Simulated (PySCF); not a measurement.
**Vibration and rotation of ThH**

ROHF-CCSD(T) constants of ThH, doublet, about 0.1 electrons in the 5f shell (Mulliken) (PySCF, spin-free X2C with a Gaussian nucleus, basis sets Th ANO-RCC-VDZP, H ANO-RCC-VDZP; masses 232.0380 and 1.0078 u):

```
ωe                     : 1543.6 cm⁻¹
ωexe                   : 19.0 cm⁻¹
Be                     : 4.1113 cm⁻¹
αe                     : 0.0867 cm⁻¹
D (centrifugal)        : 0.000117 cm⁻¹
De to Th (6d2 7s2) + H : 2.84 eV
```

**Question.** Give the vibrational terms G(v) and spacings up to v = 6.

**Answer.** G(v) = ωe(v+½) − ωexe(v+½)².

```tsv
v	G(v) (cm⁻¹)	G(v) − G(v−1)	Bv (cm⁻¹)
0	767		4.068
1	2273	1506	3.981
2	3740	1468	3.895
3	5170	1430	3.808
4	6561	1392	3.721
5	7915	1354	3.634
6	9231	1316	3.548
```

**Question.** How well does the Morse estimate ωe²/(4ωexe) reproduce De, and what is D0?

**Answer.** It gives 3.89 eV, 137 % of the computed De. D0 = De − G(0) = 2.84 − 0.10 = 2.74 eV.

Correlated steps freeze 34 core orbitals. Correlated levels converge slowly with the basis: in double zeta they bind strong bonds too weakly, by up to about 1 eV, and carry superposition errors of some tenths. Spin–orbit coupling is left out, which matters for elements this heavy, above all for dissociation energies. With d or f electrons several states lie close, and the lowest PBE0 determinant need not be the measured ground state.
